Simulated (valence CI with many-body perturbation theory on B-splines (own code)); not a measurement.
## Hyperfine factors and g values of Fr¹⁵⁺

Computed by relativistic CI+MBPT: four valence electrons over a frozen Dirac-Fock core [Xe] 4f14, a basis of 7 s, 7 p, 8 d, 6 f, 4 g, 1 h functions for each j, with the one-electron correlation potential Σ1 (screened to all orders), the two-electron term Σ2, the three-electron term Σ3, Breit, model QED; selected single and double excitations, second order for the rest, scaled by the run's own slope (own B-spline code, finite nucleus).

No measured spectrum was set against this ion. As an estimate, terms of the open shell hold to 2 to 4 % of their energy, and close levels can change places. Excitations out of the core, of the other parity, are not computed and may begin above about 63.2 eV (a cautious bound); beyond it only levels of the ground parity were kept, without lifetimes.

A/g_I is the dipole constant over the nuclear g factor μ/I (μ in nuclear magnetons, uniformly magnetised nucleus), B/Q the quadrupole constant per barn. Both hold the static response of the core; the bare values leave it out. Large factors of s and p1/2 electrons are usually good to 5 to 10 %; those of open d and f shells near neutrality can be off by tens of per cent, and small factors of p3/2, d and f electrons come from cancelling terms and can be off by a factor of two or in sign, in half-filled shells by more. B is blank for J = 1/2, where it vanishes, and for nearly pure S terms. Energies count from the lowest level. Levels with J = 0 are left out.

Levels are named by their leading jj configuration (3d3/2^4 stands for four electrons in 3d with j = 3/2), which in mixed levels can hold well under half, so a name can repeat and another be missing. Letters in brackets count levels of one name in rising energy.

| Level | E (eV) | g | A/g_I (MHz) | A/g_I bare | B/Q (MHz/b) | B/Q bare |
| --- | --- | --- | --- | --- | --- | --- |
| (5d3/2^3 5d5/2) J=1 | 4.624 | 1.499 | -2250 | -553 | 1710 | 1500 |
| (5d3/2^3 5d5/2) J=2 | 6.773 | 1.322 | 1040 | 2370 | 3510 | 3100 |
| (5d3/2^3 5d5/2) J=4 | 7.059 | 1.106 | 3890 | 4490 | -490 | -668 |
| (5d3/2^3 5d5/2) J=3 | 7.573 | 1.220 | 2660 | 3710 | 2210 | 1860 |
| (5d3/2^2 5d5/2^2) J=4 [a] | 11.625 | 1.161 | 2900 | 3620 | -2370 | -2260 |
| (5d3/2^2 5d5/2^2) J=2 [a] | 11.692 | 1.123 | 1830 | 2080 | 3700 | 3370 |
| (5d3/2^2 5d5/2^2) J=3 [a] | 11.946 | 1.102 | 2950 | 3320 | 894 | 801 |
| (5d3/2^2 5d5/2^2) J=5 | 12.864 | 1.084 | 3740 | 4170 | 4280 | 3760 |
| (5d3/2^2 5d5/2^2) J=1 | 13.311 | 1.171 | 3580 | 4510 | 320 | 237 |
| (5d3/2^2 5d5/2^2) J=6 | 13.536 | 1.088 | 3920 | 4420 | 5110 | 4470 |
| (5d3/2^2 5d5/2^2) J=4 [b] | 14.295 | 1.033 | 4510 | 4790 | -1640 | -1400 |
| (5d3/2^2 5d5/2^2) J=3 [b] | 14.310 | 1.118 | 3920 | 4600 | 1580 | 1400 |
| (5d3/2^2 5d5/2^2) J=2 [b] | 14.450 | 1.109 | 3590 | 4140 | 1650 | 1450 |
| (5d3/2^2 5d5/2^2) J=2 [c] | 16.705 | 1.011 | 5450 | 5800 | -591 | -590 |
| (5d3/2^2 5d5/2^2) J=4 [c] | 16.986 | 1.233 | 2040 | 3030 | 5900 | 5310 |
| (5d3/2 5d5/2^3) J=3 [a] | 18.527 | 1.150 | 2050 | 2530 | 804 | 822 |
| (5d3/2 5d5/2^3) J=4 [a] | 18.825 | 1.109 | 2870 | 3260 | -1340 | -1260 |
| (5d3/2^2 5d5/2^2) J=2 [d] | 19.217 | 1.244 | 2450 | 3590 | -1790 | -1540 |
| (5d3/2 5d5/2^3) J=1 [a] | 19.424 | 0.881 | 5140 | 4590 | 1820 | 1560 |
| (5d3/2 5d5/2^3) J=5 | 19.539 | 1.148 | 2950 | 3590 | -3140 | -2840 |
| (5d3/2 5d5/2^3) J=6 | 19.835 | 1.077 | 3750 | 4130 | 6520 | 5930 |
| (5d3/2 5d5/2^3) J=2 [a] | 21.087 | 1.027 | 4530 | 4770 | 4040 | 3510 |
| (5d3/2 5d5/2^3) J=3 [b] | 21.416 | 1.091 | 3600 | 4040 | 2260 | 2180 |
| (5d3/2 5d5/2^3) J=1 [b] | 23.814 | 1.446 | -1030 | 646 | -2920 | -2550 |
| (5d3/2 5d5/2^3) J=3 [c] | 23.818 | 1.064 | 4110 | 4480 | 6460 | 5700 |
| (5d3/2 5d5/2^3) J=4 [b] | 24.247 | 1.040 | 4280 | 4550 | 6290 | 5730 |
| (5d3/2 5d5/2^3) J=2 [b] | 24.699 | 1.116 | 3530 | 4110 | -5980 | -5290 |
| (5d5/2^4) J=4 | 26.532 | 1.162 | 2400 | 3020 | -5600 | -4940 |
| (5d5/2^4) J=2 | 28.753 | 1.039 | 3320 | 3380 | 1360 | 1150 |
| (5d3/2^3 6s) J=1 | 76.121 | 0.255 | -46400 | -43900 | -2480 | -2260 |
| (5d3/2^3 6s) J=2 | 76.814 | 1.052 | 59800 | 55800 | -5180 | -4710 |
| (5d3/2^2 5d5/2 6s) J=3 [a] | 81.239 | 1.232 | 35300 | 33500 | -2400 | -2260 |
| (5d3/2^2 5d5/2 6s) J=2 [a] | 81.640 | 1.082 | -9420 | -8060 | -404 | -434 |
| (5d3/2^2 5d5/2 6s) J=1 [a] | 82.695 | 1.738 | 14400 | 15200 | 1170 | 996 |
| (5d3/2^2 5d5/2 6s) J=4 [a] | 82.881 | 1.193 | 22800 | 22000 | 2090 | 1730 |

The calculation behind this took 5.4 min (wall time) on one thread of Intel Xeon at 2.3 GHz. The host was shared with other jobs, which can slow a run.
